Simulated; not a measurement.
Values are calculated unless marked as measured or tabulated.
Pm4+, 57 electrons, occupied as [Xe] 4f3. Code: a radial shooting solver on a logarithmic mesh with Libxc functionals. Model: scalar-relativistic Kohn-Sham, PBE, spin-polarised, spherical densities, finite nucleus; open shells are filled with parallel spins first (spin-orbit coupling, left out, can overturn this in heavy ions); Fermi nuclear charge, rms radius 4.962 fm.

Local quantities along the radius. ELF = 1/(1 + alpha^2) is the electron localisation function; alpha = (tau - tau_W)/tau_unif compares the Pauli kinetic energy density with that of the uniform gas (summed over spins); s = |grad rho|/(2 (3 pi^2)^(1/3) rho^(4/3)) is the reduced gradient; 4 pi r^2 rho is in e/bohr; r v_xc is r times the local exchange-correlation potential of spin up (hartree bohr). tau is taken from the large components.

r (bohr)	ELF	alpha	s	4 pi r^2 rho	r v_xc
0.001455	0.999	0.02476	0.6959	6.279	-0.1325
0.001941	0.999	0.02633	0.6271	9.909	-0.1544
0.002568	0.999	0.02899	0.5813	15.15	-0.1823
0.003425	0.999	0.03354	0.5528	22.84	-0.2186
0.004568	0.998	0.04116	0.5411	33.26	-0.2626
0.006044	0.997	0.05391	0.5455	45.85	-0.3122
0.008062	0.994	0.07796	0.5670	60.09	-0.3681
0.01075	0.984	0.1265	0.6070	72.85	-0.4246
0.01423	0.950	0.2301	0.6621	80.09	-0.4736
0.01898	0.813	0.4796	0.7167	79.59	-0.5109
0.02511	0.511	0.9778	0.6988	73.76	-0.5331
0.03349	0.326	1.438	0.5083	71.74	-0.5572
0.04466	0.451	1.103	0.3029	83.15	-0.6580
0.05909	0.691	0.6683	0.3049	101.4	-0.8041
0.07882	0.727	0.6123	0.4274	105.4	-0.8943
0.1051	0.471	1.059	0.4949	87.90	-0.8946
0.1391	0.351	1.359	0.2952	79.79	-0.9248
0.1855	0.645	0.7425	0.2412	92.18	-1.143
0.2455	0.740	0.5930	0.4577	82.14	-1.216
0.3274	0.329	1.428	0.6398	45.72	-1.046
0.4366	0.350	1.363	0.1887	37.19	-1.121
0.5777	0.740	0.5933	0.3107	42.22	-1.357
0.7706	0.574	0.8615	0.6071	27.22	-1.277
1.02	0.291	1.561	0.6057	13.71	-1.095
1.36	0.598	0.8206	0.5286	9.437	-1.126
1.814	0.751	0.5757	0.9868	4.935	-0.9957
2.4	0.474	1.054	2.160	1.267	-0.6634
3.201	0.054	4.178	6.093	0.1248	-0.4792
4.269	0.001	38.41	25.07	0.003685	-0.1887

On this mesh the ELF has minima near r = 0.033, 0.14, 0.38, 1.0 bohr, which separate the shells, and maxima near 0.068 (0.74), 0.21 (0.74), 0.58 (0.74), 1.8 (0.75).

Time and hardware: the calculation behind this needed 0.35 s of wall time on one thread of Arm Neoverse N1. The host was shared with other jobs, which can slow a run.
